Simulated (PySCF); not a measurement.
## A barrier at the coupled-cluster level

Start structure (CH$_{5}$BF$_{2}$O, singlet), relaxed at PBE0-D4/def2-TZVP:

```xyz
10
angstrom
B -0.6323 -0.2589 -1.2424
H -0.1499 -0.0400 -2.3257
F -1.7363 0.4440 -0.8861
F -0.6570 -1.5663 -0.8457
H 1.3976 0.0048 -0.4357
O 0.5566 0.4200 -0.2133
C 0.3014 0.2998 1.1983
H -0.6497 0.7943 1.3731
H 1.0955 0.8083 1.7434
H 0.2337 -0.7497 1.4845
```

The step: BHF₂ ([F][BH][F]) + CH₄O ([CH3][OH]) → CH₃BF₂O ([CH3][O][B]([F])[F]) + H₂; bonds formed: H2–H5; dative contacts that become bonds: B1–O6; bonds broken: B1–H2, H5–O6. Computed with PySCF 2.14 with density fitting (its default auxiliary sets; JK sets also for MP2 and CCSD(T)) (basis: def2-TZVPP and def2-QZVPP); correlated methods freeze the cores. Extrapolation: Hartree–Fock as exp(−7.88 √X), correlation as X^−2.97. Energies below are by CCSD(T) at an estimated basis limit (MP2 extrapolated from triple and quadruple zeta, plus CCSD(T) − MP2 in triple zeta).

(1) What are the electronic barrier and the energy of the step, from the start structure to the end structure? (An estimate is asked for; the value comes from the calculation.)

No T1 diagnostic of these runs exceeds 0.013. The end structure is not quite a true minimum (one mode of 27i cm⁻¹).

Answers

(1) By the calculation: Barrier 31.03 kcal/mol; step energy -16.15 kcal/mol (downhill); reverse barrier, their difference, 47.18 kcal/mol. Barrier and step energy count from the start structure, the reverse barrier from the end structure.

The saddle point: One imaginary mode of 1429i cm⁻¹.
```csv
pair,start (Å),saddle (Å),end (Å)
B1–O6,1.71,1.53,1.34
H2–H5,2.44,1.05,0.75
B1–H2,1.21,1.40,2.99
H5–O6,0.96,1.24,3.08
```

Zero-point energy (harmonic, PBE0-D4): ZPE is 46.08 kcal/mol at the start and 42.73 kcal/mol at the saddle, so the barrier goes from 31.03 to 27.68 kcal/mol.

The step is the kind of ligand exchange by which a precursor binds to a hydroxyl group, or is hydrolysed, in atomic layer deposition of oxides.

Labels in which every atom is bracketed show which atoms are joined, not bond orders.

For scale, one of the runs: CCSD(T)/def2-TZVPP, 225 basis functions, launched by `OMP_NUM_THREADS=4 python run.py`. The run took 25 min on 4 CPU threads of an AMD EPYC (shared host), with 4.8 GiB of host memory at its peak.
